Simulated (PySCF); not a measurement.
**Ti(C5H4Me)(SMe)3: computed shieldings and shifts**

Ti(C5H4Me)(SMe)3, C9H16S3Ti, point group C1.

Cartesian coordinates in Å; atom numbers follow the order of the lines, from 1:
```xyz
29

Ti    0.187    0.046   -0.218
C     0.515    0.758    1.985
C     1.055    2.120    2.269
C    -0.856    0.423    1.808
C    -0.948   -0.964    1.542
C     0.364   -1.497    1.547
C     1.261   -0.440    1.827
H     2.098    2.210    1.935
H     1.018    2.332    3.350
H     0.466    2.888    1.749
H    -1.685    1.128    1.853
H    -1.865   -1.514    1.330
H     0.639   -2.531    1.349
H     2.346   -0.520    1.877
S     2.299    0.653   -0.797
C     2.176    0.785   -2.612
H     1.772   -0.145   -3.036
H     3.187    0.965   -3.005
H     1.516    1.620   -2.887
S    -0.876    1.821   -1.176
C    -2.643    1.389   -1.210
H    -2.781    0.414   -1.700
H    -3.176    2.167   -1.774
H    -3.061    1.345   -0.193
S    -0.571   -1.515   -1.708
C    -0.627   -3.224   -1.101
H     0.387   -3.605   -0.914
H    -1.096   -3.845   -1.877
H    -1.224   -3.306   -0.182
```

GIAO calculations in PySCF on the PBE0-D3(BJ)/def2-SVP structure: isolated species, non-relativistic, equivalent atoms averaged; basis pcSseg-1 (pcSseg-2 on Ti).

Q: Give the isotropic shieldings (ppm) with B3LYP, PBE, PBE0.

A: 
```
                              atoms                             environment  B3LYP    PBE   PBE0
                                Ti1                   Ti bonded to 5 C, 3 S  -1119  -1063  -1031
                        S15/S20/S25                  sulfur bonded to C, Ti    -33      5     16
                                 C2                carbon bonded to 3 C, Ti   38.2   42.6   45.0
                              C5/C6             carbon bonded to 2 C, Ti, H   60.3   64.4   66.2
                              C4/C7             carbon bonded to 2 C, Ti, H   61.6   65.9   67.5
                        C16/C21/C26                 carbon bonded to S, 3 H  146.0  145.2  152.3
                                 C3                 carbon bonded to C, 3 H  158.6  158.6  164.1
                            H11/H14  hydrogen on a carbon bonded to 2 C, Ti  25.37  25.28  25.13
                            H12/H13  hydrogen on a carbon bonded to 2 C, Ti  25.50  25.35  25.28
H17/H18/H19/H22/H23/H24/H27/H28/H29        hydrogen on a carbon bonded to S  28.50  28.25  28.40
                          H8/H9/H10        hydrogen on a carbon bonded to C  29.14  28.92  29.01
                 HOMO–LUMO gap (eV)                                       –   4.11   2.64   4.52
```

Q: And the chemical shifts, against references computed in the same way?

A: 
```tsv
atoms	nucleus, reference	B3LYP	PBE	PBE0
Ti1	$^{49}$Ti, TiCl4	118	76	91
S15/S20/S25	$^{33}$S, CS2	518	486	480
C2	$^{13}$C, TMS	141.0	137.4	139.4
C5/C6	$^{13}$C, TMS	119.0	115.6	118.2
C4/C7	$^{13}$C, TMS	117.6	114.2	116.9
C16/C21/C26	$^{13}$C, TMS	33.3	34.9	32.1
C3	$^{13}$C, TMS	20.6	21.5	20.3
H11/H14	$^{1}$H, TMS	6.01	5.91	6.14
H12/H13	$^{1}$H, TMS	5.89	5.85	5.99
H17/H18/H19/H22/H23/H24/H27/H28/H29	$^{1}$H, TMS	2.88	2.95	2.86
H8/H9/H10	$^{1}$H, TMS	2.25	2.27	2.25
```

Q: Which part of the shielding of Ti1 depends on the functional?

A: Diamagnetic: B3LYP 1612, PBE 1613, PBE0 1612 ppm; paramagnetic: B3LYP -2732, PBE -2677, PBE0 -2643 ppm. The diamagnetic part, set mainly by inner electrons, hardly moves; the paramagnetic part goes with low-lying magnetically allowed excitations and carries the spread.

The averaged S atoms aren't alike in the static structure (σ from -143 to 35 ppm); the average presumes fast exchange among these sites.

Wall-clock times with 29 atoms in the input: B3LYP/pcSseg-1 Ti:pcSseg-2 NMR shielding, 65 s; PBE/pcSseg-1 Ti:pcSseg-2 NMR shielding, 82 s; PBE0/pcSseg-1 Ti:pcSseg-2 NMR shielding, 90 s. They ran on 2 threads of AMD EPYC 9R45. Each time covers all that its run computed. The hosts were shared, so the times are rough.
